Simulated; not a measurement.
Reactions of F2S2W, SMILES `[F][W]([F])(=[S])=[S]`.

Computed with an electronic-structure code on PBE0-D4/def2-TZVP structures; ΔE is electronic, products minus reactants. CBS: MP2 limit from def2 TZ/QZ plus the TZ coupled-cluster correction, frozen cores. This one scheme is used for every species. DFT in def2-TZVPP. B3LYP here is the variant with VWN-RPA as its local correlation; programs differ in this. def2 core potentials past Kr. For W outer-core shells are correlated without core-valence functions, which leaves a few kJ/mol of doubt a bond. Each species was taken in one conformer, which may not be the lowest.

| reaction | B97M-V (eV) | MP2/CBS(def2) (eV) | B3LYP-D4 (eV) |
| --- | --- | --- | --- |
| `[F][W]([F])(=[S])=[S]` + CH₃OH → `C[O][W]([F])(=[S])=[S]` + H–F | 0.06 | -0.20 | -0.05 |
| `[F][W]([F])(=[S])=[S]` + CH₄ → `[CH3][W]([F])(=[S])=[S]` + H–F | 1.52 | 1.10 | 1.37 |
| `[F][W]([F])(=[S])=[S]` + H₂O → `[OH][W]([F])(=[S])=[S]` + H–F | 0.23 | 0.07 | 0.16 |
| `[F][W]([F])(=[S])=[S]` + HCl → `[F][W](=[S])(=[S])[Cl]` + H–F | 0.05 | -0.41 | -0.04 |

Problem. Give the CCSD(T)/CBS values in the same order. (Best estimate.)

Solution. Computed: -0.12, 1.15, 0.11, -0.17 eV.

Largest T1 diagnostic: 0.022, for `[CH3][W]([F])(=[S])=[S]`.

Wall-clock times of runs on species here (2 to 9 atoms): PBE0-D4/def2-TZVPP single point (10 runs), 0.15 to 4.4 s each; CCSD(T)/def2-TZVPP single point (10 runs), 0.25 s to 5.9 min each. They ran on 2 to 8 threads of Arm Neoverse V1 or Arm Neoverse V2 (where recorded). Some hosts were shared with other jobs. The program was a development build.
